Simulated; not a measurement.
Cost and result for the atomization energy of C$_{2}$H$_{5}$BBrCl (`CCB(Cl)Br`) (10 atoms, 9 bonds).

| atom | x (Å) | y (Å) | z (Å) |
| --- | --- | --- | --- |
| C1 | -0.307 | -1.052 | -0.661 |
| C2 | 0.088 | 0.394 | -0.397 |
| B3 | 0.266 | 0.831 | 1.085 |
| Cl4 | 0.022 | -0.257 | 2.427 |
| Br5 | 0.774 | 2.638 | 1.485 |
| H6 | 0.437 | -1.745 | -0.263 |
| H7 | -1.261 | -1.295 | -0.190 |
| H8 | -0.403 | -1.244 | -1.731 |
| H9 | 1.025 | 0.645 | -0.913 |
| H10 | -0.641 | 1.086 | -0.841 |

The species carries charge 0 and has multiplicity 1. Correlated methods include outer-core shells of Br, which these sets cover unevenly. Scalar relativity is left out up to krypton. The geometry is a stationary point of PBE0-D4/def2-TZVP. It is one conformer, not always the lowest. Program: an electronic-structure code. All runs use 4 threads of a server CPU on a shared host. Times are those of one run each, without the atoms' runs, and a repeat can differ threefold. Electronic energies, without spin–orbit coupling; frozen cores. CCSD(T)/CBS adds CCSD(T) − MP2 in def2-TZVPP to the MP2 limit, and its time is that of the two runs behind it. T1 = 0.010. With those shells the extrapolation isn't a true limit. B3LYP takes the VWN-RPA correlation (the form of Gaussian; ORCA's B3LYP/G).

CCSD(T)/CBS is a level of theory with its own doubt, some kJ/mol a heavy atom from the limit and from the frozen cores, so smaller differences don't rank the functionals.

```json
{"level": "BLYP-D4/def2-TZVPP", "functions": "253", "wall time": "2.4 s"}
{"level": "PBE-D4/def2-TZVPP (with forces)", "functions": "253", "wall time": "2.9 s"}
{"level": "BHLYP-D4/def2-TZVPP", "functions": "253", "wall time": "4 s"}
{"level": "B3LYP-D4/def2-TZVPP (with forces)", "functions": "253", "wall time": "6 s"}
{"level": "B2PLYP/def2-TZVPP", "functions": "253", "wall time": "6.5 s"}
{"level": "r2SCANh-D4/def2-TZVPP", "functions": "253", "wall time": "7 s"}
{"level": "CCSD(T)/def2-SVP", "functions": "117", "wall time": "9 s"}
{"level": "ωB97X-V/def2-TZVPP", "functions": "253", "wall time": "9.5 s"}
{"level": "B97M-V/def2-TZVPP", "functions": "253", "wall time": "11 s"}
{"level": "ωB97M-V/def2-TZVPP (with forces)", "functions": "253", "wall time": "13 s"}
{"level": "MP2/def2-QZVPP", "functions": "480", "wall time": "23 s"}
{"level": "CCSD(T)/def2-TZVPP", "functions": "253", "wall time": "3.6 min"}
{"level": "CCSD(T)/CBS(def2)", "functions": "–", "wall time": "4 min"}
```

Q: What atomization energy does each give, and how far from CCSD(T)/CBS? (Estimate.)

A: the program gave:
```json
{"level": "BLYP-D4/def2-TZVPP", "atomization (kJ/mol)": "3731.1", "difference from CCSD(T)/CBS": "-28.9", "per bond": "-3.2"}
{"level": "PBE-D4/def2-TZVPP (with forces)", "atomization (kJ/mol)": "3848.0", "difference from CCSD(T)/CBS": "88.0", "per bond": "9.8"}
{"level": "BHLYP-D4/def2-TZVPP", "atomization (kJ/mol)": "3675.1", "difference from CCSD(T)/CBS": "-84.9", "per bond": "-9.4"}
{"level": "B3LYP-D4/def2-TZVPP (with forces)", "atomization (kJ/mol)": "3753.2", "difference from CCSD(T)/CBS": "-6.8", "per bond": "-0.8"}
{"level": "B2PLYP/def2-TZVPP", "atomization (kJ/mol)": "3722.4", "difference from CCSD(T)/CBS": "-37.6", "per bond": "-4.2"}
{"level": "r2SCANh-D4/def2-TZVPP", "atomization (kJ/mol)": "3781.5", "difference from CCSD(T)/CBS": "21.5", "per bond": "2.4"}
{"level": "CCSD(T)/def2-SVP", "atomization (kJ/mol)": "3613.7", "difference from CCSD(T)/CBS": "-146.3", "per bond": "-16.3"}
{"level": "ωB97X-V/def2-TZVPP", "atomization (kJ/mol)": "3766.2", "difference from CCSD(T)/CBS": "6.2", "per bond": "0.7"}
{"level": "B97M-V/def2-TZVPP", "atomization (kJ/mol)": "3789.9", "difference from CCSD(T)/CBS": "29.9", "per bond": "3.3"}
{"level": "ωB97M-V/def2-TZVPP (with forces)", "atomization (kJ/mol)": "3775.5", "difference from CCSD(T)/CBS": "15.5", "per bond": "1.7"}
{"level": "MP2/def2-QZVPP", "atomization (kJ/mol)": "3803.0", "difference from CCSD(T)/CBS": "43.0", "per bond": "4.8"}
{"level": "CCSD(T)/def2-TZVPP", "atomization (kJ/mol)": "3674.3", "difference from CCSD(T)/CBS": "-85.7", "per bond": "-9.5"}
{"level": "CCSD(T)/CBS(def2)", "atomization (kJ/mol)": "3760.0", "difference from CCSD(T)/CBS": "0.0", "per bond": "0.0"}
```

From BLYP to BHLYP (50 % exact exchange), in def2-TZVPP and without D4, the atomization energy moves by −33.7 kJ/mol: exact exchange takes away binding that semilocal exchange gives to molecules. Leaving LDA and LC-ωPBE aside and taking each functional with its dispersion term where it has one, the values spread over 172.9 kJ/mol, from BHLYP-D4 to PBE-D4. LDA lies +463.5 kJ/mol from PBE without D4, its usual overbinding. The D4 term adds +38.7 kJ/mol with B3LYP and +20.3 kJ/mol with PBE0; it sums over pairs of atoms, weighted by their polarisabilities, and B3LYP, whose exchange is more repulsive, gets the larger term.
